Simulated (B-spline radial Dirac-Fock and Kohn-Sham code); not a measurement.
How the levels of neptunium move as electrons are removed

Method: Dirac-Fock ΔSCF + Breit + QED. Computed with a radial finite-basis atomic code. Each ion is free and in its tabulated ground configuration. Electron correlation is not included.

Reference: Np⁶⁹⁺, [Ar] 3d6, with 1s 123877.2 eV, 2s 27489.7 eV, 2p1/2 26697.0 eV, 3s 10330.7 eV. Shifts from it, in eV (a dash: the subshell is empty, belongs to an open shell averaged over j, or its hole state is left out as unreliable):

```
  ion  configuration       1s       2s    2p1/2       3s
Np⁷⁰⁺       [Ar] 3d5   +233.7   +224.7   +228.2   +168.6
Np⁷¹⁺       [Ar] 3d4        ?        ?        ?        ?
Np⁷²⁺       [Ar] 3d3   +708.6   +680.4   +691.4   +509.5
Np⁷³⁺       [Ar] 3d2   +949.8   +911.5   +926.5   +681.8
Np⁷⁴⁺       [Ar] 3d1  +1193.5  +1144.7  +1163.8   +855.4
Np⁷⁵⁺   [Ne] 3s2 3p6  +1439.7  +1380.0  +1403.3  +1030.2
Np⁷⁶⁺   [Ne] 3s2 3p5  +1710.3  +1605.1  +1634.7  +1187.5
Np⁷⁷⁺   [Ne] 3s2 3p4  +1983.1  +1831.8  +1867.9  +1345.7
```

Q: Give the missing shifts for Np⁷¹⁺.

A: 1s +469.9, 2s +451.5, 2p1/2 +458.7, 3s +338.4 (eV).
